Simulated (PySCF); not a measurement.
# ³¹P chemical shifts

- σ from GIAO-PBE0/pcSseg-1
- GFN2-xTB geometry
- run in PySCF
- one averaged value for each set of equivalent atoms, in vacuum, one computed conformer, non-relativistic Hamiltonian

Shieldings were converted by a linear fit to measured shifts: ³¹P (scatter 18.1 ppm rms vs H3PO4, solution or neat liquid). Occasional misses reach two or three times the rms, and more in compound classes unlike the fitted ones.

(1) Give the ³¹P shifts of `FC(F)(F)CCC#P`, `C[P@@H](=S)c1ccccn1`, `CSc1cnc(C)pc1`.

(2) Order these by ³¹P shift, lowest first.
A. CP1C=C1C(F)(F)F
B. CC#C[Si@](N)(P)[SiH2]C
C. CSc1ccnc(C)p1
D. Cc1c(F)cpcc1C#N
E. FC(F)(F)CCC#P
F. CSc1cpcc(C)n1

Answers

(1) 
```tsv
compound	environment	δ (ppm)
FC(F)(F)CCC#P	phosphorus bonded to C	-5.4
C[P@@H](=S)c1ccccn1	phosphorus bonded to 2 C, S, H	1.2
CSc1cnc(C)pc1	phosphorus bonded to 2 C, in a 6-membered ring	180.3
```

(2) B (-226.9 ppm, phosphorus bonded to Si, 2 H), A (-136.1 ppm, phosphorus bonded to 3 C, in a 3-membered ring), E (-5.4 ppm, phosphorus bonded to C), C (143.6 ppm, phosphorus bonded to 2 C, in a 6-membered ring), D (194.2 ppm, phosphorus bonded to 2 C, in a 6-membered ring), F (224.9 ppm, phosphorus bonded to 2 C, in a 6-membered ring).

Time and hardware: 9 timed runs behind this (PBE0/pcSseg-1 NMR shielding; inputs of 12 to 20 atoms) took 15 s to 2.3 min of wall time each (median 40 s), on one thread of various Arm Neoverse and Intel Xeon processors (where recorded). Some hosts were shared, so the times are rough.
